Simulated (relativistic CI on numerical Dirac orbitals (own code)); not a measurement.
## Electric-dipole transitions in At12+

Computed by Dirac-Coulomb-Breit CI, KLI orbitals optimised for each configuration, model QED, unscaled Slater integrals (own radial code, finite nucleus).

CI space (outside the closed core [Kr] 4d10 4f14): 5s²5p⁶5d⁵, 5s²5p⁶5d⁴5f, 5s²5p⁶5d⁴6s, 5s²5p⁵5d⁶, 5s²5p⁶5d⁴6p, 5s²5p⁶5d⁴5g, 5s5p⁶5d⁶, 5s²5p⁶5d³6s6p, 5s²5p⁶5d³5f6s, 5s²5p⁵5d⁵5f, 5s²5p⁶5d⁴6d, 5s²5p⁶5d⁴7s, 5s²5p⁵5d⁵5g, 5s²5p⁵5d⁵6s, 5s²5p⁶5d⁴7p, 5s²5p⁶5d⁴8p, 5s²5p⁶5d³6s², 5s²5p⁶5d²5f6s², 5s²5p⁶5d²6s²6p, 5s²5p⁶5d²5g6s², 5s²5p⁶5d³6p², 5s²5p⁶5d²5f6p², 5s²5p⁶5d²6s6p², 5s²5p⁶5d²6p³, 5s²5p⁶5d²5g6p², 5p⁶5d⁷, 5p⁵5d⁸. Double excitations out of closed p, d and f shells are left out; levels of such configurations are missing from the list, as are those of other unlisted configurations, and high levels can miss mixing partners. These lack a partner that the ground configuration has and come out too high: 5s²5p⁵5d⁵5f, 5s²5p⁵5d⁵5g, 5s²5p⁵5d⁵6s.

```tsv
λ vac (Å)	Lower	Upper	A (s⁻¹)	log gf	S velocity/length
148.36	5s²5p⁶5d⁵ ²I11/2 [12]	5s²5p⁵5d⁶ ²G°9/2 [346]	2.09e+10	-0.16	0.70
149.35	5s²5p⁶5d⁵ ²I13/2 [16]	5s²5p⁶5d⁴6p ²H°11/2 [358]	6.69e+10	0.43	0.85
149.52	5s²5p⁶5d⁵ ²G9/2 [14]	5s²5p⁶5d⁴6p ²G°7/2 [342]	4.35e+10	0.07	0.75
149.64	5s²5p⁶5d⁵ ⁴D7/2 [11]	5s²5p⁶5d⁴6p ⁴D°5/2 [319]	3.43e+10	-0.16	0.81
149.64	5s²5p⁶5d⁵ ²I13/2 [16]	5s²5p⁶5d⁴6p ²H°11/2 [351]	2.36e+10	-0.02	0.70
149.98	5s²5p⁶5d⁵ ²I11/2 [12]	5s²5p⁶5d⁴6p ²H°9/2 [315]	1.95e+10	-0.18	0.83
150.21	5s²5p⁶5d⁵ ⁴G11/2 [5]	5s²5p⁶5d⁴6p ⁶D°9/2 [215]	3.38e+10	0.06	0.73
150.33	5s²5p⁶5d⁵ ⁴G11/2 [5]	5s²5p⁶5d⁴5f ⁴H°9/2 [212]	3.86e+10	0.12	0.83
150.85	5s²5p⁶5d⁵ ²I11/2 [12]	5s²5p⁶5d⁴6p ⁴H°11/2 [300]	2.24e+10	-0.04	0.79
150.98	5s²5p⁶5d⁵ ⁶S5/2 [1]	5s²5p⁶5d⁴6p ⁴D°3/2 [124]	5.09e+10	-0.16	0.83
151.14	5s²5p⁶5d⁵ ²I13/2 [16]	5s²5p⁶5d⁴6p ²I°13/2 [325]	3.61e+10	0.24	0.84
151.16	5s²5p⁶5d⁵ ²D5/2 [10]	5s²5p⁶5d⁴6p ⁴P°5/2 [273]	2.74e+10	-0.25	0.86
151.23	5s²5p⁶5d⁵ ⁶S5/2 [2]	5s²5p⁶5d⁴6p ⁶P°3/2 [158]	5.58e+10	-0.12	0.92
151.32	5s²5p⁶5d⁵ ⁴G9/2 [6]	5s²5p⁶5d⁴6p ⁴F°7/2 [214]	2.51e+10	-0.16	0.88
151.72	5s²5p⁶5d⁵ ⁴G9/2 [6]	5s²5p⁶5d⁴6p ²F°7/2 [208]	4.38e+10	0.08	0.83
151.73	5s²5p⁶5d⁵ ⁴G7/2 [3]	5s²5p⁶5d⁴6p ⁴F°5/2 [191]	4.09e+10	-0.07	0.88
151.88	5s²5p⁶5d⁵ ⁴G9/2 [6]	5s²5p⁶5d⁴6p ⁶F°9/2 [206]	1.45e+10	-0.30	0.84
151.90	5s²5p⁶5d⁵ ²I11/2 [12]	5s²5p⁶5d⁴6p ⁴F°9/2 [286]	2.92e+10	0.00	0.80
151.93	5s²5p⁶5d⁵ ⁴D7/2 [11]	5s²5p⁶5d⁴6p ²G°7/2 [281]	2.91e+10	-0.09	0.85
151.98	5s²5p⁶5d⁵ ²F7/2 [9]	5s²5p⁶5d⁴6p ⁴D°5/2 [243]	3.62e+10	-0.12	0.82
152.11	5s²5p⁶5d⁵ ⁴G11/2 [5]	5s²5p⁶5d⁴6p ⁴G°11/2 [194]	1.55e+10	-0.19	0.82
154.32	5s²5p⁶5d⁵ ²F7/2 [9]	5s²5p⁶5d⁴6p ⁴F°7/2 [214]	1.81e+10	-0.29	0.86
155.18	5s²5p⁶5d⁵ ⁴G7/2 [3]	5s²5p⁶5d⁴6p ⁶P°5/2 [159]	2.75e+10	-0.23	0.72
157.03	5s²5p⁶5d⁵ ⁶S5/2 [2]	5s²5p⁶5d⁴6p ²F°5/2 [126]	3.38e+10	-0.12	0.72
157.18	5s²5p⁶5d⁵ ⁴G7/2 [3]	5s²5p⁶5d⁴6p ²F°7/2 [148]	1.57e+10	-0.33	0.73
158.22	5s²5p⁶5d⁵ ⁶S5/2 [2]	5s²5p⁶5d⁴6p ⁴H°7/2 [122]	1.71e+10	-0.29	0.75
158.31	5s²5p⁶5d⁵ ⁶S5/2 [1]	5s²5p⁶5d⁴6p ⁴D°7/2 [107]	3.45e+10	0.02	0.76
158.39	5s²5p⁶5d⁵ ⁶S5/2 [1]	5s²5p⁶5d⁴6p ⁴P°5/2 [106]	3.97e+10	-0.05	0.76
158.60	5s²5p⁶5d⁵ ²I11/2 [12]	5s²5p⁶5d⁴6p ²H°11/2 [204]	1.47e+10	-0.18	0.76
158.82	5s²5p⁶5d⁵ ²I13/2 [16]	5s²5p⁶5d⁴6p ²H°11/2 [223]	2.05e+10	-0.03	0.72
159.30	5s²5p⁶5d⁵ ⁴G11/2 [5]	5s²5p⁶5d⁴6p ²H°11/2 [139]	4.09e+10	0.27	0.76
159.73	5s²5p⁶5d⁵ ²I13/2 [16]	5s²5p⁶5d⁴6p ²K°13/2 [211]	1.81e+10	-0.01	0.75
159.92	5s²5p⁶5d⁵ ⁶S5/2 [2]	5s²5p⁶5d⁴6p ⁴H°7/2 [115]	1.19e+10	-0.44	0.77
160.52	5s²5p⁶5d⁵ ⁴G7/2 [3]	5s²5p⁶5d⁴6p ⁴H°9/2 [129]	1.74e+10	-0.17	0.77
160.52	5s²5p⁶5d⁵ ⁴G9/2 [6]	5s²5p⁶5d⁴6p ²H°11/2 [139]	1.60e+10	-0.13	0.77
160.59	5s²5p⁶5d⁵ ⁴G11/2 [5]	5s²5p⁶5d⁴6p ²I°13/2 [134]	9.95e+09	-0.27	0.74
160.83	5s²5p⁶5d⁵ ⁶S5/2 [1]	5s²5p⁶5d⁴6p ⁴P°3/2 [102]	2.28e+10	-0.45	0.76
161.21	5s²5p⁶5d⁵ ⁴G11/2 [5]	5s²5p⁶5d⁴6p ⁴H°9/2 [129]	1.53e+10	-0.22	0.75
447.34	5s²5p⁶5d⁴6s ⁴H11/2 [53]	5s²5p⁶5d⁴6p ⁴I°13/2 [312]	1.01e+10	0.63	0.60
448.80	5s²5p⁶5d⁴6s ⁴H13/2 [56]	5s²5p⁶5d⁴6p ⁴I°15/2 [333]	1.04e+10	0.70	0.61
449.32	5s²5p⁶5d⁴6s ⁶D9/2 [48]	5s²5p⁶5d⁴6p ⁶F°11/2 [269]	5.09e+09	0.27	0.58
452.14	5s²5p⁶5d⁴6s ⁴H13/2 [56]	5s²5p⁶5d⁴6p ²I°13/2 [325]	6.40e+09	0.44	0.55
452.54	5s²5p⁶5d⁴6s ⁴F9/2 [43]	5s²5p⁶5d⁴6p ⁴G°11/2 [194]	1.09e+10	0.60	0.58
453.78	5s²5p⁶5d⁴6s ⁴H11/2 [53]	5s²5p⁶5d⁴6p ⁴H°11/2 [300]	4.89e+09	0.26	0.54
673.86	5s²5p⁶5d⁴6s ⁴H13/2 [56]	5s²5p⁶5d⁴6p ²H°11/2 [139]	2.38e+09	0.29	0.30
```

Terms are leading LS components. Brackets give the number of a level in order of energy, since labels repeat. The list gives strong lines, with weight on those to low levels, among the lowest 400 of 11401 levels, so that lines to higher ones, which can be the strongest, are missing. Levels whose partners in the same complex of configurations lie outside the list can be far off, and so can their lines. Rates are taken at the computed energies, electric ones in the length gauge. A velocity-to-length ratio far from 1 marks an uncertain rate.

At this charge energies of transitions that change n are usually good to better than 1 %, and those within a shell (Δn = 0) to a few per cent. Terms inside the open d or f shell come out 10 to 20 % too wide with unscaled integrals. Levels and lines within the n = 5 or 6 shells can be off by up to 10 % or somewhat more, and those that change n by about 2 %, since core polarisation is missing.

LS names give the leading component of a level, which can be under half, so a name can repeat, a term be missing and a line seem to break the LS rules.

Time and hardware: the calculation behind this took 17 s (wall time) on one thread of Arm Neoverse V2. The host was shared with other jobs, which can slow a run.
